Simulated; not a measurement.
Coupled-cluster diagnostics for [FeO3N]- (FeNO3⁻).

Geometry of the singlet (B3LYP-D4/def2-SVPD):

```xyz
5

Fe   -0.002    0.000   -0.004
O     0.075    1.574    0.396
O    -0.905   -0.814    1.076
O     1.493   -0.636   -0.083
N    -0.661   -0.124   -1.386
```

Correlated methods freeze 9 core orbitals; core or outer-core shells of Fe are correlated, in sets that lack core-valence functions.

(1) Estimate the CCSD(T) correlation energy, the shares of MP2 and (T), T1 and the reference's ⟨S²⟩ for: charge -1, singlet, own geometry in def2-TZVPD; and the rough time on 4 threads of Arm Neoverse V2 on a shared host.

Answers

(1) 
```
                           state       basis  correlation (eV)  MP2 share (%)  (T) share (%)     T1  ⟨S²⟩ (pure)  wall time                                                            remarks
charge -1, singlet, own geometry  def2-TZVPD           -54.295          100.3           10.2  0.163  0.00 (0.00)    3.5 min  flagged by the program, large T1 (0.163), restricted SCF unstable
```
Customary marks for T1 are 0.02 (closed shells), 0.045 (open shells) and about 0.05 (3d metals). T1 exceeds 0.02 in 1 of 1 rows and 0.045 in 1; the higher it lies, the less the single-reference result can be trusted.
